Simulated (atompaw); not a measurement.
## Cutoff test, technetium, PAW (atompaw)

```json
{"Element": "Tc", "Generator": "atompaw 4.2.0.5", "Type": "PAW", "Functional": "PBE", "Relativity": "scalar-relativistic", "Frozen core": "[Ar] 3d10", "Valence charge": "15", "Reference configuration": "4s2 4p6 4d5 5s2 5p0", "Partial waves": "4s (bound): rc 1.80 bohr; 5s (bound): rc 1.80 bohr; 4p (bound): rc 1.80 bohr; 5p (bound, empty): rc 1.70 bohr; 4d (bound): rc 1.50 bohr; 4d channel at 0.05 Ry: rc 1.80 bohr", "Local potential": "bessel scheme, radius 1.40 bohr", "Core correction": "smooth core density matched at 1.35 bohr", "Augmentation charge": "sinc compensation charge, radius 1.34 bohr; PAW radius 1.80 bohr; waves and projectors: custom rrkj gramschmidtortho"}
```

The pseudo-atom Hamiltonian at the reference potential is diagonalised in spherical Bessel functions j_l(qr) that vanish at 20 bohr, with q² up to the cutoff. All-electron valence levels (Ry): 4s -5.3933, 5s -0.3707, 4p -3.3326, 5p -0.1028, 4d -0.4897.

**Question.** How do the lowest levels (Ry) of each channel move with the cutoff, and are there ghosts?

**Answer.**

```json
{"cutoff (Ry)": "8", "s #1": "-5.2766", "s #2": "-0.3112", "s #3": "0.0100", "p #1": "-2.8295", "p #2": "-0.0617", "p #3": "0.0578", "d #1": "-0.0865", "f #1": "0.1080", "f #2": "0.2270", "Σ f·Δε (mRy)": "5387.3"}
{"cutoff (Ry)": "12", "s #1": "-5.3750", "s #2": "-0.3389", "s #3": "0.0069", "p #1": "-3.1928", "p #2": "-0.0797", "p #3": "0.0526", "d #1": "-0.2431", "f #1": "0.1080", "f #2": "0.2269", "Σ f·Δε (mRy)": "2173.1"}
{"cutoff (Ry)": "21", "s #1": "-5.3928", "s #2": "-0.3639", "s #3": "0.0041", "p #1": "-3.3270", "p #2": "-0.0933", "p #3": "0.0493", "d #1": "-0.4108", "f #1": "0.1080", "f #2": "0.2269", "Σ f·Δε (mRy)": "443.8"}
{"cutoff (Ry)": "30", "s #1": "-5.3931", "s #2": "-0.3701", "s #3": "0.0034", "p #1": "-3.3321", "p #2": "-0.0997", "p #3": "0.0478", "d #1": "-0.4645", "f #1": "0.1080", "f #2": "0.2269", "Σ f·Δε (mRy)": "131.1"}
{"cutoff (Ry)": "45", "s #1": "-5.3933", "s #2": "-0.3706", "s #3": "0.0034", "p #1": "-3.3326", "p #2": "-0.1027", "p #3": "0.0471", "d #1": "-0.4889", "f #1": "0.1080", "f #2": "0.2269", "Σ f·Δε (mRy)": "5.3"}
{"cutoff (Ry)": "55", "s #1": "-5.3933", "s #2": "-0.3707", "s #3": "0.0034", "p #1": "-3.3326", "p #2": "-0.1028", "p #3": "0.0471", "d #1": "-0.4894", "f #1": "0.1080", "f #2": "0.2269", "Σ f·Δε (mRy)": "2.3"}
{"cutoff (Ry)": "80", "s #1": "-5.3933", "s #2": "-0.3707", "s #3": "0.0034", "p #1": "-3.3327", "p #2": "-0.1028", "p #3": "0.0471", "d #1": "-0.4897", "f #1": "0.1080", "f #2": "0.2269", "Σ f·Δε (mRy)": "0.6"}
{"cutoff (Ry)": "100", "s #1": "-5.3933", "s #2": "-0.3707", "s #3": "0.0034", "p #1": "-3.3327", "p #2": "-0.1028", "p #3": "0.0471", "d #1": "-0.4897", "f #1": "0.1080", "f #2": "0.2269", "Σ f·Δε (mRy)": "0.3"}
{"cutoff (Ry)": "400", "s #1": "-5.3933", "s #2": "-0.3707", "s #3": "0.0034", "p #1": "-3.3327", "p #2": "-0.1028", "p #3": "0.0471", "d #1": "-0.4898", "f #1": "0.1080", "f #2": "0.2269", "Σ f·Δε (mRy)": "0.0"}
```

Result: no extra level below or beside the all-electron valence levels (s, p, d, f tested); 10 mRy is reached at 45 Ry and 1 mRy at 80 Ry.

The atompaw run behind this took 5.2 s (wall time) on one thread (processor not recorded).
